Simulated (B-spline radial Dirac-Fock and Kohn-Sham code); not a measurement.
Model: multi-electron Dirac-Fock with separately optimised hole states, Breit and Lamb-shift corrections added in first order. Program: a radial finite-basis atomic code. Electron correlation is not included.

Q: An atom or ion in its tabulated ground configuration has these computed binding energies (the last is its least bound level). Which is it?

```
level  binding energy (eV)
   1s             136562.3
   2s              30133.1
2p1/2              29270.5
   3s              11079.0
3p1/2              10704.7
3p3/2               9463.9
   3d               8778.2
```

A: Bk⁷⁰⁺: Z = 97 with 27 electrons, [Ar] 3d9. The hydrogen-like estimate √(E/Ry) = 100.2 for the K level lies 3.2 above Z (screening lowers it, relativity raises it); the outermost level, at 8778.2 eV, fixes the charge.
